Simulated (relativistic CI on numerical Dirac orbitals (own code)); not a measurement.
## Slater and spin-orbit integrals, Fr⁸¹⁺

Calculated at this level of theory: Dirac-Coulomb-Breit CI, separate exchange-only KLI orbitals for each configuration, QED by a radiative potential, unscaled Slater integrals (own radial code, finite nucleus).

Slater integrals F^k, G^k are unscaled and averaged over j, outside the closed core 1s2; ζ comes from projecting the Hamiltonian with its Breit term on Σ l·s of the shell.

- 2s2.2p2: F^2(2p,2p) = 1.7073e+06, ζ(2p) = 1.66e+07 cm⁻¹; <r>(2p) = 0.05422, <r^2>(2p) = 0.003614 (bohr units).
- 2s.2p3: F^2(2p,2p) = 1.7064e+06, G^1(2s,2p) = 1.8737e+06, ζ(2p) = 1.6577e+07 cm⁻¹; <r>(2s) = 0.05963, <r^2>(2s) = 0.004265, <r>(2p) = 0.05425, <r^2>(2p) = 0.003617 (bohr units).
- 2p4: F^2(2p,2p) = 1.7047e+06, ζ(2p) = 1.6555e+07 cm⁻¹; <r>(2p) = 0.0543, <r^2>(2p) = 0.003625 (bohr units).

Averages of the first 10 configurations, taken without configuration mixing, which lowers the lowest level and can move excited configurations by several eV; other configurations of the list can lie among them:

```
Configuration  Parity  States  Average energy above the lowest level (eV)
      2s2.2p2    even      15                                      4087.9
       2s.2p3     odd      40                                      6550.5
          2p4    even      15                                      9090.8
    2s2.2p.3s     odd      12                                     17473.9
       2p3.3s     odd      40                                     22396.0
    2s2.2p.3p    even      36                                     18208.7
       2p3.3p    even     120                                     23114.2
    2s2.2p.3d     odd      60                                     18739.1
       2p3.3d     odd     200                                     23645.3
    2s.2p2.3s    even      60                                     19895.8
```

Cost: the calculation behind this took 0.79 s on one thread (processor not recorded).
